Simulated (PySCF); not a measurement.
**Bonding in trans-Si(OMe2)2Cl4**

Compound: trans-Si(OMe2)2Cl4, C4H12Cl4O2Si.
Cartesian coordinates in Å at the PBE0-D3(BJ)/def2-SVP level; atoms count from 1:
```
atom  x, y, z in Å
Si1   -0.012   -0.067    0.003
O2     0.226   -0.103    1.962
C3    -0.425    0.827    2.829
C4     1.310   -0.791    2.587
H5    -1.288    1.230    2.293
H6     0.270    1.636    3.096
H7    -0.757    0.284    3.725
H8     2.128   -0.087    2.798
H9     0.936   -1.246    3.515
H10    1.648   -1.570    1.897
O11   -0.256   -0.078   -1.955
C12    0.362    0.875   -2.820
C13   -1.267   -0.851   -2.601
H14    1.147    1.380   -2.251
H15   -0.388    1.602   -3.163
H16    0.801    0.335   -3.672
H17   -2.109   -0.201   -2.878
H18   -0.826   -1.319   -3.493
H19   -1.596   -1.621   -1.898
Cl20   2.131    0.017   -0.285
Cl21  -2.155   -0.135    0.290
Cl22  -0.085    2.098    0.021
Cl23   0.062   -2.228   -0.019
```

Bond orders from the PBE0/pcSseg-1 density (PySCF). Geometry: PBE0-D3(BJ)/def2-SVP; no solvent, vibrations or thermal averaging.

Question: Give the Mayer order of every bond, beside its length.

Answer: 
```json
{"bond": "Si1–O2", "length (Å)": "1.974", "Mayer order": "0.288"}
{"bond": "Si1–O11", "length (Å)": "1.973", "Mayer order": "0.286"}
{"bond": "Si1–Cl20", "length (Å)": "2.164", "Mayer order": "0.814"}
{"bond": "Si1–Cl21", "length (Å)": "2.163", "Mayer order": "0.814"}
{"bond": "Si1–Cl22", "length (Å)": "2.166", "Mayer order": "0.816"}
{"bond": "Si1–Cl23", "length (Å)": "2.162", "Mayer order": "0.814"}
{"bond": "O2–C3", "length (Å)": "1.428", "Mayer order": "0.824"}
{"bond": "O2–C4", "length (Å)": "1.428", "Mayer order": "0.824"}
{"bond": "C3–H5", "length (Å)": "1.093", "Mayer order": "0.945"}
{"bond": "C3–H6", "length (Å)": "1.100", "Mayer order": "0.962"}
{"bond": "C3–H7", "length (Å)": "1.100", "Mayer order": "0.959"}
{"bond": "C4–H8", "length (Å)": "1.100", "Mayer order": "0.961"}
{"bond": "C4–H9", "length (Å)": "1.100", "Mayer order": "0.959"}
{"bond": "C4–H10", "length (Å)": "1.093", "Mayer order": "0.946"}
{"bond": "O11–C12", "length (Å)": "1.427", "Mayer order": "0.824"}
{"bond": "O11–C13", "length (Å)": "1.427", "Mayer order": "0.824"}
{"bond": "C12–H14", "length (Å)": "1.093", "Mayer order": "0.945"}
{"bond": "C12–H15", "length (Å)": "1.100", "Mayer order": "0.962"}
{"bond": "C12–H16", "length (Å)": "1.100", "Mayer order": "0.960"}
{"bond": "C13–H17", "length (Å)": "1.100", "Mayer order": "0.962"}
{"bond": "C13–H18", "length (Å)": "1.100", "Mayer order": "0.960"}
{"bond": "C13–H19", "length (Å)": "1.093", "Mayer order": "0.945"}
```

Question: Sum the orders of all bonds at each heavy atom with more than one neighbour.

Answer: Si1 3.832, O2 1.936, C3 3.690, C4 3.690, O11 1.934, C12 3.691, C13 3.691. Orders between atoms that aren't bonded are not in these sums.

The Mayer order sums products of elements of PS (density times overlap matrix) between the two atoms' basis functions, so it depends on the basis set.

Cost: the PBE0/pcSseg-1 NMR shielding run behind this (23 atoms in its input) took 91 s of wall time on 2 threads of Intel Xeon Platinum 8259CL, with a peak memory of 2.3 GiB. The host was shared with other jobs, which can slow a run.
